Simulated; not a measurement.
Harmonic frequencies (cm⁻¹) at PBE0-D4/def2-TZVP from the program: 61, 79, 153, 197, 294, 383, 499, 614, 621, 690, 833, 897, 909, 925, 948, 992, 1159, 1181, 1222, 1392, 1456, 2228, 2240, 2246, 3075, 3105, 3152.

Each molecule was computed in one conformer, which needn't be the lowest.

Question: Which molecule is it?
A. `[SiH3]SCC=S`
B. `CS[Si]SC`
C. `COC1=NC1`
D. `C=C1O[SiH2]O1`

Answer: A.

Wall times of runs on species here: PBE0-D4/def2-TZVP vibrational analysis (3 runs), 3 to 4 min each. They ran on 2 to 4 threads of Arm Neoverse V1 (where recorded). Some shared hosts; development build.
